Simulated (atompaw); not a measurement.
**Plane-wave convergence, PAW (atompaw) potential for Am**

```
Element                 : Am (Z = 95)
Generator               : atompaw 4.2.0.5
Type                    : PAW
Functional              : PBE
Relativity              : scalar-relativistic
Frozen core             : [Xe] 4f14 5d10
Valence charge          : 17
Reference configuration : 5f7 6s2 6p6 6d0 7s2 7p0
Partial waves           : 6s (bound): rc 1.85 bohr; 7s (bound): rc 2.35 bohr; 6p (bound): rc 3.00 bohr; 7p (bound, empty): rc 3.00 bohr; 6d (bound, empty): rc 3.00 bohr; 6d channel at 2.7 Ry: rc 3.00 bohr; 5f (bound): rc 3.00 bohr; 5f channel at 3.55 Ry: rc 1.40 bohr
Local potential         : bessel scheme, radius 2.90 bohr
Core correction         : smooth core density matched at 1.75 bohr
Augmentation charge     : besselshape compensation charge, radius 2.55 bohr; PAW radius 3.00 bohr; waves and projectors: custom polynom vanderbiltortho
```

The pseudo-atom Hamiltonian at the reference potential is diagonalised in spherical Bessel functions j_l(qr) that vanish at 20 bohr, with q² up to the cutoff. All-electron valence levels (Ry): 6s -3.7355, 7s -0.2850, 6p -1.6801, 7p -0.0688, 6d -0.0864, 5f -0.1859.

Task: How do the lowest levels (Ry) of each channel move with the cutoff, and are there ghosts?

Result:

```json
{"cutoff (Ry)": "8", "s #1": "-3.7265", "s #2": "-0.2839", "s #3": "0.0018", "p #1": "-1.6785", "p #2": "-0.0686", "d #1": "-0.0852", "f #1": "-0.1371", "f #2": "0.0962", "Σ f·Δε (mRy)": "371.5"}
{"cutoff (Ry)": "10", "s #1": "-3.7331", "s #2": "-0.2847", "s #3": "0.0017", "p #1": "-1.6791", "p #2": "-0.0686", "d #1": "-0.0862", "f #1": "-0.1736", "f #2": "0.0961", "Σ f·Δε (mRy)": "97.4"}
{"cutoff (Ry)": "12", "s #1": "-3.7334", "s #2": "-0.2847", "s #3": "0.0017", "p #1": "-1.6794", "p #2": "-0.0687", "d #1": "-0.0862", "f #1": "-0.1838", "f #2": "0.0960", "Σ f·Δε (mRy)": "24.1"}
{"cutoff (Ry)": "15", "s #1": "-3.7338", "s #2": "-0.2848", "s #3": "0.0017", "p #1": "-1.6800", "p #2": "-0.0687", "d #1": "-0.0863", "f #1": "-0.1851", "f #2": "0.0960", "Σ f·Δε (mRy)": "10.3"}
{"cutoff (Ry)": "21", "s #1": "-3.7354", "s #2": "-0.2849", "s #3": "0.0017", "p #1": "-1.6801", "p #2": "-0.0687", "d #1": "-0.0864", "f #1": "-0.1857", "f #2": "0.0960", "Σ f·Δε (mRy)": "2.4"}
{"cutoff (Ry)": "25", "s #1": "-3.7355", "s #2": "-0.2849", "s #3": "0.0017", "p #1": "-1.6801", "p #2": "-0.0687", "d #1": "-0.0864", "f #1": "-0.1858", "f #2": "0.0960", "Σ f·Δε (mRy)": "0.7"}
{"cutoff (Ry)": "30", "s #1": "-3.7355", "s #2": "-0.2850", "s #3": "0.0017", "p #1": "-1.6801", "p #2": "-0.0687", "d #1": "-0.0864", "f #1": "-0.1859", "f #2": "0.0960", "Σ f·Δε (mRy)": "0.6"}
{"cutoff (Ry)": "35", "s #1": "-3.7355", "s #2": "-0.2850", "s #3": "0.0017", "p #1": "-1.6801", "p #2": "-0.0687", "d #1": "-0.0864", "f #1": "-0.1859", "f #2": "0.0960", "Σ f·Δε (mRy)": "0.1"}
{"cutoff (Ry)": "400", "s #1": "-3.7355", "s #2": "-0.2850", "s #3": "0.0017", "p #1": "-1.6801", "p #2": "-0.0687", "d #1": "-0.0864", "f #1": "-0.1859", "f #2": "0.0960", "Σ f·Δε (mRy)": "0.0"}
```

Result: no extra level below or beside the all-electron valence levels (s, p, d, f tested); 10 mRy is reached at 18 Ry and 1 mRy at 25 Ry.

The atompaw run behind this took 10 s of wall time on one thread (processor not recorded).
